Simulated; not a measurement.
A set of 12 reactions (ligand exchange), with CCSD(T)/CBS values in kJ/mol:

```tsv
reaction	ΔE
`OC(O)[O][GeH3]` + `CBS` → `CB[S][GeH3]` + `OC(O)O`	-15.3
`FB(Cl)Br` + `CCO` → `CCOB(F)Cl` + HBr	-74.8
`C[SiH](O)[SiH2]O` + `N=C=O` → `O=C=N[SiH2]O` + `C[SiH2]O`	-118.6
`[O]=[Mo](=[O])([F])[Cl]` + NH₃ → `[NH2][Mo](=[O])(=[O])[F]` + HCl	49.9
`C=N[SiH](C)[SiH3]` + `OB1N[SiH2]1` → `[SiH3]OB1N[SiH2]1` + `C=N[SiH2]C`	-101.9
`C[CH2][Sn][OH]` + HBr → `C[CH2][Sn][Br]` + H₂O	-91.0
`[NH2][Y]([OH])[OH]` + H–F → `[OH][Y]([OH])[F]` + NH₃	-131.1
`[BH2][Al]([CH3])[CH3]` + `[OH][AlH2]` → `[BH2][Al]([CH3])[O][AlH2]` + CH₄	-172.4
`Cl[SiH](Cl)[O][GeH3]` + `N=C1O[SiH2]1` → `[GeH3]/[N]=C1\O[SiH2]1` + `O[SiH](Cl)Cl`	29.7
`CC(C)[Si]C(C)C` + NH₃ → `CC(C)[Si]N` + `CCC`	-134.0
`F[CH2][GeH2][GeH3]` + HBr → `[GeH3][Br]` + `F[CH2][GeH3]`	-44.2
`[CH3][Mo](=[O])([F])=[S]` + HCl → `[CH3][Mo](=[O])(=[S])[Cl]` + H–F	-19.7
```

Calculated with an electronic-structure code (gas phase, PBE0-D4/def2-TZVP geometries, no zero-point term in ΔE). CBS: MP2 limit from def2 TZ/QZ plus the TZ coupled-cluster correction, frozen cores. This one scheme is used for every species. Functionals use def2-TZVPP. B3LYP here is the variant with VWN-RPA as its local correlation; programs differ in this. Elements past krypton have def2 core potentials. For Br, Ge, Mo, Sn, Y outer-core shells are correlated without core-valence functions, which leaves a few kJ/mol of doubt a bond. Scalar relativity is left out up to krypton. Each species was taken in one conformer, which may not be the lowest.

Give the mean, mean absolute and largest difference (level minus CCSD(T)/CBS, kJ/mol) for: r2SCAN-D4, B3LYP-D4, ωB97X-V, B2PLYP, PBE, r2SCAN, HF/def2-TZVPP, MP2/def2-TZVPP, SCS-MP2/def2-TZVPP, CCSD(T)/def2-TZVPP, HF/def2-QZVPP, MP2/def2-QZVPP, SCS-MP2/def2-QZVPP, MP2/CBS(def2). (Estimate.)

The program gave:
```
             level   mean  mean absolute  largest
         r2SCAN-D4    1.7            4.9     16.4
          B3LYP-D4   -0.1            4.6     12.9
           ωB97X-V    1.5            6.3     21.6
            B2PLYP   -1.8            5.4    -13.1
               PBE    6.2           10.6     25.6
            r2SCAN    1.4            5.3     17.4
     HF/def2-TZVPP  -10.6           17.2    -30.7
    MP2/def2-TZVPP   -1.9            6.1    -19.6
SCS-MP2/def2-TZVPP   -2.3            6.3    -12.7
CCSD(T)/def2-TZVPP    1.1            2.7      7.9
     HF/def2-QZVPP  -10.9           18.1    -32.4
    MP2/def2-QZVPP   -2.6            6.3    -22.3
SCS-MP2/def2-QZVPP   -3.1            6.4    -13.0
     MP2/CBS(def2)   -3.0            6.9    -24.3
```

The largest T1 diagnostic in the set is 0.025, for `[CH3][Mo](=[O])([F])=[S]` (customary mark 0.02).

CCSD(T)/CBS is a level of theory with its own doubt, and the functionals carry their triple-zeta basis error, so these figures describe this set and don't rank the functionals.

Wall times of runs on species here (2 to 21 atoms): PBE0-D4/def2-TZVPP single point (42 runs), 0.15 to 8.5 s each on 2 to 4 threads, plus one NVIDIA H100 GPU for one of the runs; wB97X-V/def2-TZVPP single point (42 runs), 0.4 to 18 s each on 2 to 4 threads, plus one NVIDIA H100 GPU for one of the runs; MP2/def2-QZVPP single point (30 runs), 4.4 to 60 s each on 2 to 4 threads, plus one NVIDIA H100 GPU for 2 of the runs; PBE0-D4/def2-TZVP vibrational analysis (34 runs), 0.8 s to 3.3 min each on 2 to 4 threads, plus one NVIDIA H100 GPU for one of the runs. They ran on various AMD EPYC, Arm Neoverse and Intel Xeon processors (where recorded). Some hosts and some GPUs were shared, and the program was a development build.
